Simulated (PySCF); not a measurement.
C4H12GaN2, charge +1.

```xyz
19

Ga     0.0000     0.0000     0.0000
N      0.0000     0.0000     1.7683
C     -0.8776     0.8776     2.5517
C      0.8776    -0.8776     2.5517
H     -1.5464     0.2708     3.1991
H     -0.2708     1.5464     3.1991
H     -1.5102     1.5102     1.8990
H      1.5464    -0.2708     3.1991
H      0.2708    -1.5464     3.1991
H      1.5102    -1.5102     1.8990
N      0.0000     0.0000    -1.7683
C     -0.8776    -0.8776    -2.5517
C      0.8776     0.8776    -2.5517
H     -1.5464    -0.2708    -3.1991
H     -0.2708    -1.5464    -3.1991
H     -1.5102    -1.5102    -1.8990
H      1.5464     0.2708    -3.1991
H      0.2708     1.5464    -3.1991
H      1.5102     1.5102    -1.8990
```
Charge +1, spin multiplicity 1.

Geometry optimised at PBE-D3(BJ)/def2-SVP. The multiplicity is an assumed one; other spin states were not compared. The isomer is the one that the SMILES or the coordinates give; other isomers of the formula were not compared. Other conformers were not sampled.

Computed with PySCF with KT2/pcSseg-1. Non-relativistic, no solvent.

Computed absolute GIAO shielding of each atom: isotropic value and principal components (ppm):
```json
[
 {"atom": "Ga1", "σ(iso)": "1467.0", "σ11": "1241.6", "σ22": "1241.6", "σ33": "1917.9", "span": "676.3"},
 {"atom": "N2", "σ(iso)": "164.6", "σ11": "112.3", "σ22": "147.7", "σ33": "233.9", "span": "121.6"},
 {"atom": "C3", "σ(iso)": "132.1", "σ11": "108.4", "σ22": "110.4", "σ33": "177.6", "span": "69.2"},
 {"atom": "C4", "σ(iso)": "132.1", "σ11": "108.4", "σ22": "110.4", "σ33": "177.6", "span": "69.2"},
 {"atom": "H5", "σ(iso)": "27.4", "σ11": "23.3", "σ22": "25.0", "σ33": "34.0", "span": "10.7"},
 {"atom": "H6", "σ(iso)": "27.4", "σ11": "23.3", "σ22": "25.0", "σ33": "34.0", "span": "10.7"},
 {"atom": "H7", "σ(iso)": "27.6", "σ11": "22.6", "σ22": "26.3", "σ33": "33.9", "span": "11.3"},
 {"atom": "H8", "σ(iso)": "27.4", "σ11": "23.3", "σ22": "25.0", "σ33": "34.0", "span": "10.7"},
 {"atom": "H9", "σ(iso)": "27.4", "σ11": "23.3", "σ22": "25.0", "σ33": "34.0", "span": "10.7"},
 {"atom": "H10", "σ(iso)": "27.6", "σ11": "22.6", "σ22": "26.3", "σ33": "33.9", "span": "11.3"},
 {"atom": "N11", "σ(iso)": "164.6", "σ11": "112.3", "σ22": "147.7", "σ33": "233.9", "span": "121.6"},
 {"atom": "C12", "σ(iso)": "132.1", "σ11": "108.4", "σ22": "110.4", "σ33": "177.6", "span": "69.2"},
 {"atom": "C13", "σ(iso)": "132.1", "σ11": "108.4", "σ22": "110.4", "σ33": "177.6", "span": "69.2"},
 {"atom": "H14", "σ(iso)": "27.4", "σ11": "23.3", "σ22": "25.0", "σ33": "34.0", "span": "10.7"},
 {"atom": "H15", "σ(iso)": "27.4", "σ11": "23.3", "σ22": "25.0", "σ33": "34.0", "span": "10.7"},
 {"atom": "H16", "σ(iso)": "27.6", "σ11": "22.6", "σ22": "26.3", "σ33": "33.9", "span": "11.3"},
 {"atom": "H17", "σ(iso)": "27.4", "σ11": "23.3", "σ22": "25.0", "σ33": "34.0", "span": "10.7"},
 {"atom": "H18", "σ(iso)": "27.4", "σ11": "23.3", "σ22": "25.0", "σ33": "34.0", "span": "10.7"},
 {"atom": "H19", "σ(iso)": "27.6", "σ11": "22.6", "σ22": "26.3", "σ33": "33.9", "span": "11.3"}
]
```
